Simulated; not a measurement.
`CCB(Cl)Br` → `ClBBr` + ethylene at 600 K and 1 bar (β-hydride elimination).

Isolated molecules relaxed with PBE0-D4/def2-TZVP; ΔE leaves out vibrations. CBS: MP2 limit from def2 TZ/QZ plus the TZ coupled-cluster correction, frozen cores. This one scheme is used for every species. For Br outer-core shells are correlated without core-valence functions, which leaves a few kJ/mol of doubt a bond. Scalar relativity is left out up to krypton. One conformer a species, not always the lowest.

```csv
species,CCSD(T)/CBS energy (Eh),H − E (kJ/mol),S (J/(mol·K))
`CCB(Cl)Br`,-3137.09686,244.4,440.8
`ClBBr`,-3058.55678,67.7,326.4
`C=C`,-78.48111,161.6,257.2
```

H − E and S are ideal-gas, rigid-rotor, harmonic terms from PBE0-D4/def2-TZVP, for one conformer and one mirror image of each species. 1 Eh = 2625.50 kJ/mol, R = 8.31446 J/(mol·K).

By hand: ΔE, ΔH, ΔS and ΔG.

ΔE = (-3058.55678) + (-78.48111) − (-3137.09686) = 0.05897 Eh = 154.8 kJ/mol. Δ(H − E) = 67.7 + 161.6 − 244.4 = -15.1, so ΔH = 139.7 kJ/mol. ΔS = 326.4 + 257.2 − 440.8 = 142.8 J/(mol·K). ΔG = 139.7 − 600 × (142.8)/1000 = 54.0 kJ/mol.

By hand: the equilibrium constant, and the temperature at which ΔG would vanish if ΔH and ΔS stayed fixed.

log₁₀ K = −ΔG/(RT ln 10) = -4.7. ΔG = 0 at ΔH/ΔS = 978 K.

The number of gas molecules changes by +1, which sets the sign of ΔS. A doubt of 5 kJ/mol in ΔE shifts log₁₀ K by 0.4 here. Other conformers and mirror images would add mixing entropy, several J/(mol·K) or more a flexible species. Modes under 60 cm⁻¹, often nearly free rotors, make the harmonic entropy too high. These are equilibria of isolated gas molecules and say nothing of rates. Largest T1 diagnostic: 0.011 (customary marks: 0.02 for closed shells, 0.045 for open ones).

Wall-clock times of runs on species here (4 to 10 atoms): PBE0-D4/def2-TZVP relaxation (3 runs), 2.9 to 33 s each; PBE0-D4/def2-TZVP vibrational analysis (3 runs), 12 s to 2.9 min each. They ran on 2 to 4 threads of AMD EPYC 7R13 (where recorded). Some hosts were shared with other jobs. The program was a development build.
